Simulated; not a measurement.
Species: the rhodium ion Rh3.5+. Configuration: [Kr] 4d(up 4.25, down 1.25) (fractional occupations, a model configuration). All-electron calculation, scalar-relativistic Kohn-Sham, SCAN, spin-polarised, spherical densities, finite nucleus; meta-GGA in the generalised Kohn-Sham scheme; Fermi nuclear charge, rms radius 4.4945 fm. Program: a radial shooting solver on a logarithmic mesh with Libxc functionals.

Radial electron density D(r) = 4 pi r^2 rho(r):

r (bohr)  D(r) (e/bohr)  spin D(r)
0.002461          5.111  -0.000129
0.003205          7.871  -0.000198
0.004173          11.88  -0.000297
0.005434          17.46  -0.000435
0.007075          24.80  -0.000615
0.009213          33.72  -0.000833
0.012             43.32   -0.00107
0.01562           51.81   -0.00130
0.02034           56.81   -0.00150
0.02649           56.60   -0.00165
0.03449           52.27   -0.00157
0.04491           48.97  0.0000203
0.05848           52.99    0.00832
0.07614           64.23     0.0378
0.09915           71.96      0.117
0.1291            65.06      0.274
0.1681            50.48      0.497
0.2189            47.71      0.662
0.285             55.91      0.568
0.3712            51.15      0.192
0.4833            29.91    -0.0131
0.6293            15.57      0.576
0.8195            14.99       1.86
1.067             14.19       2.69
1.389             8.375       2.23
1.809             3.129       1.13
2.356            0.7605      0.333
3.068            0.1110     0.0508
3.994          0.007864    0.00330

D(r) has 4 maxima, at r = 0.0229, 0.101, 0.309, 0.909 bohr, and minima at 0.0456, 0.199, 0.715 bohr, inside which lie 2.02, 11.09, 29.11 electrons.

Time and hardware: the run behind this took 0.39 s of wall time on one thread (processor not recorded).
